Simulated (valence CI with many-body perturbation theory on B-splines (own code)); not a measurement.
# Sg⁹¹⁺: calculated level list

Computed by valence CI with perturbative core correlation (CI+MBPT): five valence electrons over a frozen Dirac-Fock core [Ne], a basis of 9 s, 9 p, 8 d, 6 f, 3 g, 1 h functions for each j, with the one-electron correlation potential Σ1, the two-electron term Σ2, the three-electron term Σ3, Breit, model QED; selected CI, second order for the rest (own B-spline code, finite nucleus).

The last digits are not significant, and no measured levels were compared; by estimate large intervals hold to a few tenths of a per cent, small ones and those within an open d or f shell to about a per cent. Among the levels kept, up to 630 cm⁻¹ of a level comes from second order outside the variational space, and about a tenth of that is noise between levels of different J, which matters for small intervals.

Levels 1 to 45 of 53, with energies above the lowest level, (3s^2 3p1/2^2 3p3/2) J=3/2. "Leading %" is the weight of the configuration and term that name the level; weights of strongly mixed levels are sums over their largest components and can fall short. In the jj column 3d3/2^4 stands for four electrons in 3d with j = 3/2. Lifetimes count E1, E2, E3, M1 and M2 decay at the calculated energies, and are blank where another channel may lead or the interval is too uncertain; long ones can be off by a factor of two.

| No. | Configuration | Term | J | E (× 10³ cm⁻¹) | Leading % | Leading jj | Second component | Lifetime |
| --- | --- | --- | --- | --- | --- | --- | --- | --- |
| 1 | 3s²3p³ | ²P° | 3/2 | 0.00 | 50 | 3s^2 3p1/2^2 3p3/2 (100 %) | 28 % 3s²3p³ ²D° |  |
| 2 | 3s²3p²3d | ²D | 3/2 | 2966.3 | 44 | 3s^2 3p1/2^2 3d3/2 (100 %) | 32 % 3s²3p²3d ⁴F | 33.2 ps |
| 3 | 3s²3p²3d | ²D | 5/2 | 6564.7 | 37 | 3s^2 3p1/2^2 3d5/2 (100 %) | 18 % 3s²3p²3d ⁴D | 456 fs |
| 4 | 3s²3p³ | ⁴S° | 3/2 | 17458 | 55 | 3s^2 3p1/2 3p3/2^2 (100 %) | 44 % 3s²3p³ ²D° | 11.6 ps |
| 5 | 3s²3p³ | ²D° | 5/2 | 17586 | 100 | 3s^2 3p1/2 3p3/2^2 (100 %) |  | 17.6 ps |
| 6 | 3s²3p³ | ²P° | 1/2 | 17793 | 100 | 3s^2 3p1/2 3p3/2^2 (100 %) |  | 18.5 ps |
| 7 | 3s3p⁴ | ⁴P | 5/2 | 20031 | 62 | 3s 3p1/2^2 3p3/2^2 (92 %) | 30 % 3s3p⁴ ²D | 111 fs |
| 8 | 3s²3p²3d | ⁴F | 3/2 | 20272 | 24 | 3s^2 3p1/2 3p3/2 3d3/2 (64 %) | 20 % 3s²3p²3d ²P | 136 fs |
| 9 | 3s²3p²3d | ⁴F | 5/2 | 20360 | 47 | 3s^2 3p1/2 3p3/2 3d3/2 (97 %) | 41 % 3s²3p²3d ²F | 12.1 ps |
| 10 | 3s²3p²3d | ⁴D | 1/2 | 20376 | 40 | 3s^2 3p1/2 3p3/2 3d3/2 (60 %) | 26 % 3s3p⁴ ²S | 119 fs |
| 11 | 3s²3p²3d | ⁴D | 1/2 | 20443 | 40 | 3s^2 3p1/2 3p3/2 3d3/2 (63 %) | 24 % 3s3p⁴ ²S | 290 fs |
| 12 | 3s²3p²3d | ²D | 3/2 | 20459 | 23 | 3s^2 3p1/2 3p3/2 3d3/2 (74 %) | 22 % 3s²3p²3d ⁴D | 95.6 fs |
| 13 | 3s²3p²3d | ²G | 7/2 | 20498 | 58 | 3s^2 3p1/2 3p3/2 3d3/2 (100 %) | 25 % 3s²3p²3d ²F | 77.8 ps |
| 14 | 3s²3p²3d | ²D | 5/2 | 20943 | 37 | 3s^2 3p1/2 3p3/2 3d3/2 (95 %) | 24 % 3s²3p²3d ²F | 10.4 fs |
| 15 | 3s²3p²3d | ²P | 1/2 | 21144 | 31 | 3s^2 3p1/2 3p3/2 3d3/2 (77 %) | 25 % 3s²3p²3d ⁴P | 6.86 fs |
| 16 | 3s²3p²3d | ²D | 3/2 | 21210 | 22 | 3s^2 3p1/2 3p3/2 3d3/2 (61 %) | 21 % 3s3p⁴ ²P | 4.55 fs |
| 17 | 3s3p³3d | ⁴D° | 5/2 | 22955 | 28 | 3s 3p1/2^2 3p3/2 3d3/2 (97 %) | 15 % 3s3p³3d ⁶D° | 2.50 ps |
| 18 | 3s3p³3d | ⁴D° | 3/2 | 22975 | 29 | 3s 3p1/2^2 3p3/2 3d3/2 (96 %) | 18 % 3s3p³3d ⁶D° | 510 fs |
| 19 | 3s3p³3d | ⁴P° | 1/2 | 23021 | 47 | 3s 3p1/2^2 3p3/2 3d3/2 (99 %) | 23 % 3s3p³3d ⁶D° | 2.44 ps |
| 20 | 3s3p³3d | ²F° | 7/2 | 23103 | 28 | 3s 3p1/2^2 3p3/2 3d3/2 (99 %) | 21 % 3s3p³3d ⁴F° | 3.55 ps |
| 21 | 3s3p³3d | ²D° | 3/2 | 23284 | 19 | 3s 3p1/2^2 3p3/2 3d3/2 (79 %) | 11 % 3s3p³3d ⁴D° | 94.2 fs |
| 22 | 3s²3p3d² | ⁴G° | 5/2 | 23293 | 32 | 3s^2 3p1/2 3d3/2^2 (64 %) | 24 % 3s²3p3d² ²F° | 193 fs |
| 23 | 3s3p³3d | ⁴D° | 1/2 | 23452 | 36 | 3s 3p1/2^2 3p3/2 3d3/2 (77 %) | 25 % 3s3p³3d ²P° | 36.6 fs |
| 24 | 3s3p³3d | ²F° | 5/2 | 23652 | 20 | 3s 3p1/2^2 3p3/2 3d3/2 (67 %) | 17 % 3s²3p3d² ⁴G° | 9.02 fs |
| 25 | 3s²3p²3d | ⁴D | 7/2 | 23784 | 48 | 3s^2 3p1/2 3p3/2 3d5/2 (100 %) | 36 % 3s²3p²3d ⁴F | 17.7 ps |
| 26 | 3s²3p²3d | ²G | 9/2 | 23929 | 66 | 3s^2 3p1/2 3p3/2 3d5/2 (100 %) | 34 % 3s²3p²3d ⁴F | 175 ps |
| 27 | 3s²3p²3d | ²P | 3/2 | 23964 | 48 | 3s^2 3p1/2 3p3/2 3d5/2 (100 %) | 22 % 3s²3p²3d ⁴P | 542 fs |
| 28 | 3s²3p²3d | ²F | 5/2 | 24008 | 41 | 3s^2 3p1/2 3p3/2 3d5/2 (100 %) | 24 % 3s²3p²3d ²D | 631 fs |
| 29 | 3s²3p3d² | ²P° | 1/2 | 24151 | 39 | 3s^2 3p1/2 3d3/2^2 (77 %) | 27 % 3s²3p3d² ⁴D° | 7.12 fs |
| 30 | 3s²3p²3d | ⁴P | 5/2 | 24194 | 42 | 3s^2 3p1/2 3p3/2 3d5/2 (99 %) | 39 % 3s²3p²3d ²D | 228 fs |
| 31 | 3s²3p3d² | ²D° | 3/2 | 24235 | 33 | 3s^2 3p1/2 3d3/2^2 (76 %) | 24 % 3s²3p3d² ⁴F° | 4.64 fs |
| 32 | 3s²3p²3d | ²F | 7/2 | 24249 | 70 | 3s^2 3p1/2 3p3/2 3d5/2 (100 %) | 17 % 3s²3p²3d ⁴F | 268 fs |
| 33 | 3s²3p²3d | ²D | 3/2 | 24368 | 59 | 3s^2 3p1/2 3p3/2 3d5/2 (100 %) | 24 % 3s²3p²3d ²P | 377 fs |
| 34 | 3s²3p²3d | ²P | 1/2 | 24395 | 54 | 3s^2 3p1/2 3p3/2 3d5/2 (99 %) | 39 % 3s²3p²3d ²S | 300 fs |
| 35 | 3s3p²3d² | ⁴F | 3/2 | 26017 | 44 | 3s 3p1/2^2 3d3/2^2 (100 %) | 22 % 3s3p²3d² ⁶G | 4.98 ps |
| 36 | 3s3p²3d² | ⁴F | 5/2 | 26153 | 22 | 3s 3p1/2^2 3d3/2^2 (99 %) | 11 % 3s3p²3d² ²F | 3.42 ps |
| 37 | 3s3p³3d | ⁴F° | 9/2 | 26349 | 51 | 3s 3p1/2^2 3p3/2 3d5/2 (99 %) | 24 % 3s3p³3d ⁶D° | 9.29 ps |
| 38 | 3s3p²3d² | ⁴P | 1/2 | 26439 | 42 | 3s 3p1/2^2 3d3/2^2 (99 %) | 17 % 3s3p²3d² ²P | 4.19 ps |
| 39 | 3s3p³3d | ²D° | 5/2 | 26586 | 29 | 3s 3p1/2^2 3p3/2 3d5/2 (96 %) | 21 % 3s3p³3d ⁴D° | 122 fs |
| 40 | 3s3p³3d | ⁴D° | 7/2 | 26673 | 33 | 3s 3p1/2^2 3p3/2 3d5/2 (94 %) | 18 % 3s3p³3d ²F° | 284 fs |
| 41 | 3s3p³3d | ²D° | 3/2 | 26734 | 35 | 3s 3p1/2^2 3p3/2 3d5/2 (92 %) | 15 % 3s3p³3d ⁴D° | 152 fs |
| 42 | 3s3p³3d | ²F° | 7/2 | 26823 | 24 | 3s 3p1/2^2 3p3/2 3d5/2 (75 %) | 16 % 3s3p³3d ⁴D° | 43.6 fs |
| 43 | 3s²3p3d² | ⁴F° | 5/2 | 26930 | 26 | 3s^2 3p1/2 3d3/2 3d5/2 (76 %) | 16 % 3s²3p3d² ⁴D° | 289 fs |
| 44 | 3s²3p3d² | ⁴G° | 7/2 | 26946 | 44 | 3s^2 3p1/2 3d3/2 3d5/2 (89 %) | 14 % 3s²3p3d² ²G° | 190 fs |
| 45 | 3s3p³3d | ²P° | 1/2 | 27010 | 32 | 3s 3p1/2^2 3p3/2 3d5/2 (79 %) | 18 % 3s3p³3d ⁴D° | 367 fs |

The ionisation energy to 3s²3p² ³P0 of the next ion comes out as 14191 eV (NIST: 14200 ± 300 eV (theoretical)). All 53 levels together are meant to be complete up to 28114 × 10³ cm⁻¹.

The calculation behind this took 2.8 min (wall time) on one thread of Arm Neoverse V1. The host was shared with other jobs, which can slow a run.
